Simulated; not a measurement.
The numbers below are computed, except where a source is named.
All-electron atom: Ac3+ in [Xe] 4f14 5d10 6s1 6p6 6d1 (not the ground configuration).

Level of theory: scalar-relativistic Kohn-Sham, PBEsol, spin-polarised, spherical densities, finite nucleus; open shells are filled with parallel spins first (spin-orbit coupling, left out, can overturn this in heavy ions); Fermi nuclear charge, rms radius 5.6697 fm (a radial shooting solver on a logarithmic mesh with Libxc functionals).

Energy parts (hartree):
part                       energy
total                 -25682.2604
kinetic                29776.6336
electron-nucleus      -64571.1744
Hartree                 9549.7197
exchange-correlation    -437.4394

Orbitals (lengths in bohr, moments of r in powers of bohr; r(max) is where P^2 peaks):
orbital,occ.,eigenvalue (hartree),<r>,r(max)
1s up,1,-3931.504,0.01434,0.008621
1s down,1,-3931.501,0.01434,0.008621
2s up,1,-726.6981,0.06023,0.05082
2s down,1,-726.6960,0.06023,0.05082
2p up,3,-610.8834,0.05563,0.04303
2p down,3,-610.8814,0.05563,0.04303
3s up,1,-181.9604,0.1553,0.1436
3s down,1,-181.9586,0.1553,0.1436
3p up,3,-149.5079,0.1588,0.1455
3p down,3,-149.5061,0.1588,0.1455
3d up,5,-119.7961,0.1442,0.1188
3d down,5,-119.7942,0.1442,0.1188
4s up,1,-45.93396,0.3379,0.3205
4s down,1,-45.93112,0.3379,0.3205
4p up,3,-35.31236,0.3626,0.3409
4p down,3,-35.30931,0.3626,0.3409
4d up,5,-24.10235,0.3774,0.3446
4d down,5,-24.09888,0.3774,0.3446
4f up,7,-12.03913,0.3787,0.3018
4f down,7,-12.03550,0.3787,0.3018
5s up,1,-10.62194,0.7139,0.6738
5s down,1,-10.61454,0.7138,0.6739
5p up,3,-7.40939,0.8040,0.7483
5p down,3,-7.40077,0.8034,0.7483
5d up,5,-3.91300,0.9580,0.8563
5d down,5,-3.89866,0.9556,0.8557
6s up,1,-2.41716,1.573,1.452
6s down,0,-2.37582,1.570,1.449
6p up,3,-1.62853,1.888,1.717
6p down,3,-1.58442,1.889,1.716
6d up,1,-0.84260,2.617,2.312
6d down,0,-0.80297,2.638,2.316

The highest occupied level is 6d up at -22.928 eV. The configuration is held as typed, so some empty levels lie below it. The electron density at the nucleus is 5.301e+06 e/bohr^3 (large components only).

The run behind this took 0.3 s on one thread (processor not recorded).
